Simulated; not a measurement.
A nudged elastic band was laid between two geometries of C2H7AsS (11 atoms, charge 0, multiplicity 1).

Computed with RKS PBE-D4/def2-SVP.

- movable images: 7
- climbing image: yes
- spring: 5.0 eV/Å²
- optimiser: quadratic models (default)
- start path: through a guess of the saddle point
- force threshold: 0.05 eV/Å
- iteration limit: 60
- end points: relaxed

Image 0:

```xyz
11
Properties=species:S:1:pos:R:3
C -0.766 1.592 -0.020
S 0.910 1.175 -0.589
C 0.797 -0.638 -0.668
As 0.969 -1.507 1.141
H -0.806 2.696 0.051
H -0.988 1.166 0.979
H -1.534 1.255 -0.747
H 1.669 -0.968 -1.268
H -0.122 -0.953 -1.200
H 0.344 -2.855 0.708
H -0.409 -1.019 1.634
```

Image 8:

```xyz
11
Properties=species:S:1:pos:R:3
C -0.685 1.511 0.082
S 0.954 0.984 -0.493
C 0.651 -0.772 -0.843
As 0.317 -2.054 0.673
H -0.602 2.589 0.320
H -0.992 0.968 0.999
H -1.457 1.378 -0.705
H 1.569 -1.133 -1.351
H -0.184 -0.893 -1.566
H 1.338 -1.387 1.614
H -0.843 -1.248 1.291
```

**Question.** What changes between the two ends?

**Answer.** No bond is made or broken. The height of As4 over the plane of its neighbours goes from -0.91 to 0.90 Å.

**Question.** What energy profile does the band end with?

**Answer.** The forces met the threshold. The highest image is number 3 of 0 to 8, 165.1 kJ/mol above the first end and 166.9 kJ/mol above the last; the last end lies 1.8 kJ/mol below the first. The profile has 2 maxima (images 1, 3) with wells between them (image 2): this band takes more than one step, which may be the mechanism or a detour left from its start path. Neighbouring images differ by up to 1.7 eV, so the band resolves the path poorly. A vibrational analysis at the climbing image gives one clearly imaginary mode, 911i cm⁻¹: a first-order saddle point.

```csv
image,path coordinate (Å),energy (kJ/mol),height of As4 over the plane of its neighbours (Å)
0,0.00,0.0,-0.91
1,1.57,4.7,-0.91
2,3.15,1.0,-0.91
3,4.72,165.1,-0.01
4,5.09,91.1,0.41
5,5.46,21.9,0.73
6,5.83,4.2,0.86
7,6.20,-0.6,0.89
8,6.57,-1.8,0.90
```

**Question.** What is the geometry of the highest image?

**Answer.** 
```xyz
11
Properties=species:S:1:pos:R:3:forces:R:3
C -0.550 1.704 0.016 0.00 0.00 0.00
S 0.883 1.068 -0.892 0.00 -0.01 0.00
C 0.497 -0.714 -0.876 0.00 0.01 0.00
As 0.339 -1.593 0.867 0.00 -0.01 0.00
H -0.323 2.746 0.311 0.00 0.00 0.00
H -0.686 1.078 0.928 0.00 0.00 0.00
H -1.475 1.688 -0.597 0.00 0.00 0.00
H 1.297 -1.198 -1.467 0.00 0.00 0.00
H -0.473 -0.937 -1.367 0.00 0.00 0.00
H 1.495 -1.662 1.809 0.00 0.00 0.00
H -0.939 -2.238 1.290 0.00 0.00 0.00
```

The band took 35 iterations and about 15 core-minutes.

Run time: 7.8 min on 2 threads of Arm Neoverse V2, with other jobs on the host, peak memory 0.17 GiB.
